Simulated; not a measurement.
Input (wB97X/def2-TZVPD):

Input:
```yaml
crystal:
  periodic: [false, false, false]
  atoms:
    - {symbol: Sn, position_ang: [0.00378520, -0.00760864, 0.66407584]}
    - {symbol: Cl, position_ang: [1.25285879, 1.47717469, -0.96695857]}
    - {symbol: Cl, position_ang: [-1.26399173, -1.45479634, -0.98620567]}
basis:
  gaussian:
    orbitals: def2-TZVPD
hamiltonian:
  xc: {name: wB97X}
```

End of the output:

```
integrals: 0.11 GiB planned
1027 factors; their error is unknown
integrals: 0.14 GiB planned
230 factors; integrals over basis functions are off by at most 3.3e-5 eV
mean field: 0.80 GiB planned
mean field evaluation 1: about -30878.9515 eV, gradient 2.6e1 eV
mean field evaluation 2: about -30879.5110 eV, gradient 2.9e1 eV
mean field evaluation 4: about -30881.3069 eV, gradient 5.4e-1 eV
mean field evaluation 8: about -30881.3850 eV, gradient 1.3e-1 eV
mean field evaluation 16: about -30881.3851 eV, gradient 8.7e-5 eV
mean field -30881.38507799 eV, -1134.8699694614 hartree, gradient 8.7e-5 eV, S^2 0.000000; 0 other end points of the search recorded, 0 dependent functions left out
reference -30881.38502536 eV, -1134.8699675274 hartree; 28, 28 occupied and 120, 120 virtual orbitals, 1027 factors
Total energy: -30881.38502536 eV, -1134.8699675274 hartree
```
